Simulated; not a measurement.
All-electron atom: Og in [Rn] 5f14 6d9 7s2 7p6 6f1 (a chosen configuration; the ground configuration is not known).

Calculated with a radial shooting solver on a logarithmic mesh with Libxc functionals: scalar-relativistic Kohn-Sham, AM05, spin-unpolarised, spherical densities, finite nucleus; Fermi nuclear charge, rms radius 6.14 fm (estimated from 0.836 A^(1/3) + 0.57 fm).

Energy parts (eV):
total: -1473001.03
kinetic: 2054606.97
electron-nucleus: -4018627.39
Hartree: 510948.45
exchange-correlation: -19929.05

Orbitals (lengths in bohr, moments of r in powers of bohr; <r^-3> diverges for s and p1/2):
| orbital | occ. | eigenvalue (eV) | <r^-3> |
|---|---|---|---|
| 1s | 2 | -222551.1 | - |
| 2s | 2 | -46607.51 | - |
| 2p | 6 | -33542.52 | 150800 |
| 3s | 2 | -12676.71 | - |
| 3p | 6 | -9218.293 | 40650 |
| 3d | 10 | -7352.892 | 3267 |
| 4s | 2 | -3742.235 | - |
| 4p | 6 | -2626.017 | 12080 |
| 4d | 10 | -1918.690 | 922.3 |
| 4f | 14 | -1291.945 | 216.4 |
| 5s | 2 | -1044.952 | - |
| 5p | 6 | -667.0419 | 3613 |
| 5d | 10 | -403.5438 | 248.3 |
| 6s | 2 | -233.8591 | - |
| 5f | 14 | -166.8978 | 45.80 |
| 6p | 6 | -123.4687 | 848.8 |
| 6d | 9 | -46.5998 | 43.04 |
| 7s | 2 | -36.7719 | - |
| 7p | 6 | -14.0933 | 116.5 |
| 6f | 1 | -0.4365 | 0.003292 |

The highest occupied level is 6f at -0.436 eV. The electron density at the nucleus is 7.16e+07 e/bohr^3 (large components only). Summed over all electrons, <r^2> = 403.9 bohr^2, which gives a Langevin (diamagnetic) susceptibility term of -320 x 10^-6 cm^3/mol. The density falls to 0.001 e/bohr^3 at r = 4.45 bohr.

Run time: the calculation behind this took 0.58 s of wall time on one thread (processor not recorded).
